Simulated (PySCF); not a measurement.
Here is a job for PySCF.
```python
from pyscf import gto, scf, cc

mol = gto.Mole()
mol.atom = '''
    B     0.000000    0.000000    0.000000
'''
mol.basis = 'sto-3g'
mol.charge = 0
mol.spin = 1
mol.verbose = 4
mol.build()

mf = scf.UHF(mol)
mf.kernel()

mycc = cc.CCSD(mf)
mycc.kernel()
et = mycc.ccsd_t()
print('E(CCSD(T)) = %.10f' % (mycc.e_tot + et))
```

Question: What does this run give for the MP2 correlation energy, total energy, number of basis functions, SCF-reference HOMO energy, SCF-reference <S^2>?

Answer: 
The MP2 correlation energy is -0.0191 Eh. The total energy comes out as -24.1893 Eh, the number of basis functions is 5 and the SCF-reference HOMO energy comes out as -5.46 eV. The SCF-reference <S^2> is 0.750.

These values belong to the state on which the SCF converged, which isn't shown to be the lowest.
